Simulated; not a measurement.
Program: an electronic-structure code. Geometries: PBE0-D4/def2-TZVP. ΔE: electronic, gas phase. CCSD(T)/CBS adds triple-zeta CCSD(T) − MP2 to the extrapolated MP2 energy (def2 sets, frozen cores). This one scheme is used for every species. Functionals use def2-TZVPP. B3LYP here is the variant with VWN-RPA as its local correlation; programs differ in this. One conformer a species, not always the lowest.

`O[SiH](O)F` + `CO[SiH2]N` → `CO[SiH2][Si](O)(O)F` + NH₃  (formal exchange of groups at the Si–H bond)

```tsv
level	ΔE (kJ/mol)	difference from CCSD(T)/CBS
PBE-D4	62.7	-21.3
r2SCAN-D4	79.6	-4.4
PBE0-D4	70.5	-13.5
B3LYP-D4	77.8	-6.2
ωB97X-V	80.1	-3.9
ωB97M-V	87.8	3.8
r2SCAN	81.0	-3.0
PBE0	74.3	-9.7
B3LYP	84.1	0.1
HF/def2-TZVPP	101.1	17.1
MP2/def2-TZVPP	92.3	8.3
CCSD/def2-TZVPP	86.8	2.8
CCSD(T)/def2-TZVPP	84.3	0.3
HF/def2-QZVPP	102.3	18.3
MP2/def2-QZVPP	92.5	8.5
HF/CBS(def2)	102.5	18.5
CCSD(T)/CBS	84.0	0
```

Largest T1 diagnostic among the species: 0.012.

The D4 term adds −6.3 kJ/mol with B3LYP and −3.9 kJ/mol with PBE0; it sums over pairs of atoms, weighted by their polarisabilities, and B3LYP, whose exchange is more repulsive, gets the larger term. From PBE to PBE0 (25 % exact exchange), in def2-TZVPP and without D4, ΔE moves by +7.6 kJ/mol.

CCSD(T)/CBS has its own doubt, a few kJ/mol and more with outer-core shells, so smaller differences from it don't rank the levels.

Wall-clock times of runs on species here (4 to 14 atoms): PBE0-D4/def2-TZVPP single point (4 runs), 0.46 to 3.4 s each on 2 threads, plus one NVIDIA H100 GPU for one of the runs; PBE0-D4/def2-TZVP vibrational analysis (2 runs), 7.5 to 54 s each on 2 threads. The processor was AMD EPYC 7R13 (where recorded). Some hosts and some GPUs were shared, and the program was a development build.
